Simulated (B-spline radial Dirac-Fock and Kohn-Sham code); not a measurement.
## Am: input and output of one calculation

ΔSCF core binding energies without Breit or QED terms, calculated with a radial B-spline solver. Keys: rel is the Hamiltonian (dirac, or spin-free x2c and nr, where L3 and M5 stand for the whole 2p and 3d shells), method is hf or an exchange,correlation pair (spin-unpolarised, also for the hole states), nuc the nuclear model, radius_factor scales its radius, rmax is the box in bohr, h the logarithmic mesh step, order the B-spline order, points the quadrature points per cell, c_factor scales the speed of light, and damp, ndamp, maxit and tol steer the iteration. The run stops when the commutator error falls below 10·tol·max(1, Z/10), or the numerical noise floor, and the energy has settled to about 1e-8 Ha; the virial ratio is −V/T.

Input (task.json):

```json
{"items": [{"Z": 95, "q": 0, "cfg": [[1, 0, 2], [2, 0, 2], [2, 1, 6], [3, 0, 2], [3, 1, 6], [3, 2, 10], [4, 0, 2], [4, 1, 6], [4, 2, 10], [4, 3, 14], [5, 0, 2], [5, 1, 6], [5, 2, 10], [5, 3, 7], [6, 0, 2], [6, 1, 6], [7, 0, 2]], "A": 243, "rrms": 5.9048, "do": "settings", "holes": ["K", "L3", "M5"],
  "settings": [{"rel": "dirac", "method": "hf", "nuc": "fermi", "radius_factor": 1.0, "rmax": 45.0, "h": 0.3, "order": 8, "points": 10, "c_factor": 1.0, "maxit": 3, "damp": 0.5, "ndamp": 3, "tol": 1e-08}]}]}
```

Command: `python xray2_run.py task.json out`

Ground-state iterations:

```
iter   energy (Ha)        error
   1   -30464.49956005  4.17e+00
   2   -30474.15825493  6.05e-01
   3   -30480.89893243  1.83e-01
```

The ground state had not converged after 3 iterations, with total energy -30480.89893 Ha, virial ratio 1.80451 and highest orbital energy 7.88 eV. ΔSCF binding energies: K (1s) 125799.2 eV, L3 (2p3/2) 18579.7 eV, M5 (3d5/2) 3906.0 eV (not all states converged, so these are not final).

Task: One setting is unsound. Which, and why?

Result: maxit ends the run before self-consistency. With the default settings (Dirac Hartree-Fock): The ground state converged in 12 iterations, with total energy -30481.68451 Ha, virial ratio 1.80389 and highest orbital energy -5.20 eV. ΔSCF binding energies: K (1s) 125797.4 eV, L3 (2p3/2) 18577.8 eV, M5 (3d5/2) 3903.9 eV.
